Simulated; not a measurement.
The numbers below are computed, except where a source is named.
Problem. Np7+, 86 electrons, occupied as [Xe] 4f14 5d10 5f(5/2: 1, 7/2: 0) 6s1 6p6 (not the ground configuration). Level of theory: Dirac Kohn-Sham, PBE, spin-unpolarised, spherical densities, finite nucleus; Fermi nuclear charge, rms radius 5.7436 fm (a radial shooting solver on a logarithmic mesh with Libxc functionals).

Spin-orbit splittings of the eigenvalues, e(l+1/2) - e(l-1/2), with zeta = 2 splitting/(2l+1) and mean radii in bohr:

shell  occ.  splitting (eV)  zeta (eV)  <r> j=l-1/2  <r> j=l+1/2
2p        6            4038       2692      0.04494      0.05531
3p        6           933.1      622.1       0.1359       0.1546
3d       10           188.2      75.29       0.1332       0.1387
4p        6           244.7      163.2       0.3125       0.3492
4d       10           44.90      17.96       0.3455       0.3564
4f       14           11.82      3.378       0.3445       0.3499
5p        6           59.37      39.58       0.6761       0.7526
5d       10           9.075      3.630       0.8324       0.8578
5f        1               ?          ?        1.133        1.150
6p        6           13.08      8.721        1.455        1.608

Estimate the 5f splitting.

Solution. 1.373 eV (zeta = 0.3924 eV).

Time and hardware: the calculation behind this needed 0.16 s of wall time on one thread (processor not recorded).
